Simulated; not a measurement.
This geometry of C2H5NSi (9 atoms, charge 0, multiplicity 1) is a first-order saddle point.

Computed with an electronic-structure code, RKS PBE0-D4/def2-SVP.

```xyz
9
Properties=species:S:1:pos:R:3
C -0.717 1.709 0.405
N 0.085 0.805 0.773
C 0.647 -0.116 -0.094
Si 0.349 -1.819 -0.198
H -1.093 2.427 1.148
H -1.076 1.817 -0.637
H 1.446 0.280 -0.738
H 1.076 -2.597 -1.228
H -0.719 -2.505 0.569
```

Problem. Which two structures does it join? (They come from a converged band through this point; their orientation in space is the band's.)

Solution. No bond is made or broken. The dihedral C1–N2–C3–H7 goes from 0 to 135°.

Initial state:

```xyz
9
Properties=species:S:1:pos:R:3
C -0.686 1.809 0.264
N -0.524 0.570 0.521
C 0.268 -0.202 -0.301
Si 0.498 -1.886 0.032
H -1.317 2.419 0.923
H -0.214 2.311 -0.603
H 0.756 0.267 -1.176
H 1.349 -2.722 -0.851
H -0.129 -2.566 1.190
```

Final state:

```xyz
9
Properties=species:S:1:pos:R:3
C -0.914 1.319 0.651
N 0.331 1.092 0.552
C 0.876 0.175 -0.296
Si 0.318 -1.465 -0.549
H -1.285 1.987 1.438
H -1.648 0.863 -0.043
H 1.757 0.521 -0.854
H 1.180 -2.398 -1.319
H -0.615 -2.094 0.421
```

Problem. How far does it lie above each of them?

Solution. 22.8 kJ/mol above the first and 20.8 kJ/mol above the second. This is the barrier of this one path; another mechanism may lie lower.

Run time: 56 s on 1 thread of AMD EPYC 9R45 (Zen 5), on a shared host, peak memory 0.18 GiB.
